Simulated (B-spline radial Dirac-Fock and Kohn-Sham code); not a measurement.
# Magnetic form factor of the 4d shell of Cm⁵²⁺

System: Cm⁵²⁺, configuration [Kr] 4d8.

Input of the calculation (task.json; shells as n, l, electrons):

```json
{"items": [{
  "Z": 96,
  "q": 52,
  "cfg": [[1, 0, 2], [2, 0, 2], [2, 1, 6], [3, 0, 2], [3, 1, 6], [3, 2, 10], [4, 0, 2], [4, 1, 6], [4, 2, 8]],
  "A": 247,
  "rrms": 5.8153,
  "do": ["scatter"],
  "s": [0.0, 0.05, 0.1, 0.15, 0.2, 0.25, 0.3, 0.35, 0.4, 0.45, 0.5, 0.6, 0.7, 0.8, 0.9, 1.0, 1.1, 1.2, 1.4, 1.6, 1.8, 2.0, 2.5, 3.0, 3.5, 4.0, 5.0, 6.0],
  "pz": [0, 0.1, 0.14, 0.19, 0.25, 0.34, 0.47, 0.64, 0.87, 1.2, 1.6, 2.2, 3.0, 4.1, 5.5, 7.5, 10.0, 14.0, 19.0, 26.0, 35.0],
  "hv_scatter": [1000, 5000, 10000, 17479.3, 20000, 30000, 100000, 1000000]
}]}
```

Command: `python xray_run.py task.json out`

These are calculated numbers from a B-spline atomic structure program; the model is configuration-average Dirac-Fock orbitals. ⟨j_K⟩ is the integral of the 4d radial density with the spherical Bessel function j_K(4πsr), s = sin θ/λ.

```csv
s (Å⁻¹),⟨j0⟩,⟨j2⟩,⟨j4⟩
0,1.0000,0.0000,0.0000
0.05,0.9982,0.0007,0.0000
0.1,0.9926,0.0029,0.0000
0.15,0.9835,0.0066,0.0000
0.2,0.9708,0.0116,0.0000
0.25,0.9547,0.0180,0.0001
0.3,0.9353,0.0256,0.0002
0.35,0.9128,0.0343,0.0004
0.4,0.8875,0.0440,0.0007
0.45,0.8596,0.0546,0.0012
0.5,0.8292,0.0659,0.0017
0.6,0.7625,0.0902,0.0034
0.7,0.6897,0.1156,0.0061
0.8,0.6131,0.1409,0.0098
0.9,0.5351,0.1649,0.0147
1,0.4579,0.1865,0.0209
1.1,0.3836,0.2048,0.0282
1.2,0.3138,0.2193,0.0367
1.4,0.1926,0.2348,0.0561
1.6,0.1009,0.2324,0.0771
```

Radial moments of the shell: ⟨r²⟩ = 0.1004, ⟨r⁴⟩ = 0.01476, ⟨r⁶⟩ = 0.002847 in powers of bohr.
